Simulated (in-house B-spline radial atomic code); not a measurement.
Levels of two electrons outside the [He] 2s2 2p6 core along the 12-electron series, above the ground level 3s2 J0; labels give the leading configuration and J, and a prime marks the next level of the same label. Computed with an all-electron radial atomic-structure program (B-spline basis): configuration interaction with many-body perturbation theory for the core, Breit and QED.

| ion | Z | first ionisation energy (eV) | excitation of 3s3d J1 (eV) | core correlation Breit and QED part of 3s3d J1 (eV) | excitation of 3s3p J1' (eV) | core correlation Breit and QED part of 3s3p J1' (eV) | excitation of 3s3p J2 (eV) | core correlation Breit and QED part of 3s3p J2 (eV) | excitation of 3s3p J1 (eV) | core correlation Breit and QED part of 3s3p J1 (eV) |
| --- | --- | --- | --- | --- | --- | --- | --- | --- | --- | --- |
| Th78+ | 90 | 11344.8 | 1422.95 | -15.199 | 1196.3 | -11.608 | 1148.93 | -11.612 | 215.57 | -1.6595 |
| Pa79+ | 91 | 11664.5 | 1485.28 | -15.919 | 1255.42 | -12.2 | 1207.38 | -12.23 | 219.95 | -1.6863 |
| U80+ | 92 | 11990.1 | 1549.89 | -16.656 | 1316.81 | -12.804 | 1268.08 | -12.862 | 223.93 | -1.6976 |
| Np81+ | 93 | 12322.7 | 1618 | -17.44 | 1381.68 | -13.454 | 1332.28 | -13.54 | 228.48 | -1.718 |
| Pu82+ | 94 | 12661.4 | 1688.48 | -18.238 | 1448.91 | -14.114 | 1398.83 | -14.23 | 232.48 | -1.7148 |
| Am83+ | 95 | 13007.2 | 1762.48 | -19.08 | 1519.65 | -14.815 | 1468.88 | -14.961 | 236.82 | -1.7143 |
| Cm84+ | 96 | 13360.3 | 1840.15 | -19.965 | 1594.03 | -15.556 | 1542.58 | -15.734 | 241.46 | -1.7181 |
| Bk85+ | 97 | ? | ? | ? | ? | ? | ? | ? | ? | ? |
| Cf86+ | 98 | ? | ? | ? | ? | ? | ? | ? | ? | ? |
| Es87+ | 99 | 14462.2 | 2093.73 | -22.818 | 1837.69 | -17.956 | 1784.19 | -18.235 | 254.62 | -1.6437 |
| Fm88+ | 100 | ? | ? | ? | ? | ? | ? | ? | ? | ? |
| Md89+ | 101 | 15235.0 | 2282.38 | -24.908 | 2019.65 | -19.73 | 1964.77 | -20.081 | 263.21 | -1.533 |
| No90+ | 102 | 15633.5 | 2383.25 | -26.02 | 2117.15 | -20.679 | 2061.59 | -21.067 | 267.49 | -1.4588 |
| Lr91+ | 103 | 16040.1 | 2488.43 | -27.165 | 2218.95 | -21.656 | 2162.72 | -22.082 | 271.45 | -1.3579 |
| Rf92+ | 104 | 16455.6 | 2598.7 | -28.365 | 2325.83 | -22.685 | 2268.91 | -23.15 | 275.52 | -1.248 |
| Db93+ | 105 | 16880.0 | 2714.02 | -29.613 | 2437.74 | -23.757 | 2380.16 | -24.262 | 279.46 | -1.1171 |

Question: Fill in the row of Bk85+.

Answer: first ionisation energy (eV): 13720.2; excitation of 3s3d J1 (eV): 1921.02; core correlation Breit and QED part of 3s3d J1 (eV): -20.879; excitation of 3s3p J1' (eV): 1671.61; core correlation Breit and QED part of 3s3p J1' (eV): -16.323; excitation of 3s3p J2 (eV): 1619.48; core correlation Breit and QED part of 3s3p J2 (eV): -16.533; excitation of 3s3p J1 (eV): 245.89; core correlation Breit and QED part of 3s3p J1 (eV): -1.7041.

Question: Fill in the row of Cf86+.

Answer: first ionisation energy (eV): 14087.4; excitation of 3s3d J1 (eV): 2005.43; core correlation Breit and QED part of 3s3d J1 (eV): -21.828; excitation of 3s3p J1' (eV): 1752.71; core correlation Breit and QED part of 3s3p J1' (eV): -17.121; excitation of 3s3p J2 (eV): 1699.89; core correlation Breit and QED part of 3s3p J2 (eV): -17.364; excitation of 3s3p J1 (eV): 250.23; core correlation Breit and QED part of 3s3p J1 (eV): -1.6782.

Question: Fill in the row of Fm88+.

Answer: first ionisation energy (eV): 14844.6; excitation of 3s3d J1 (eV): 2185.9; core correlation Breit and QED part of 3s3d J1 (eV): -23.838; excitation of 3s3p J1' (eV): 1926.52; core correlation Breit and QED part of 3s3p J1' (eV): -18.821; excitation of 3s3p J2 (eV): 1872.33; core correlation Breit and QED part of 3s3p J2 (eV): -19.134; excitation of 3s3p J1 (eV): 258.88; core correlation Breit and QED part of 3s3p J1 (eV): -1.5927.

Run times: 16 timed runs behind this needed 32 s to 2.4 min of wall time each (median 76 s), on one thread (processor not recorded).
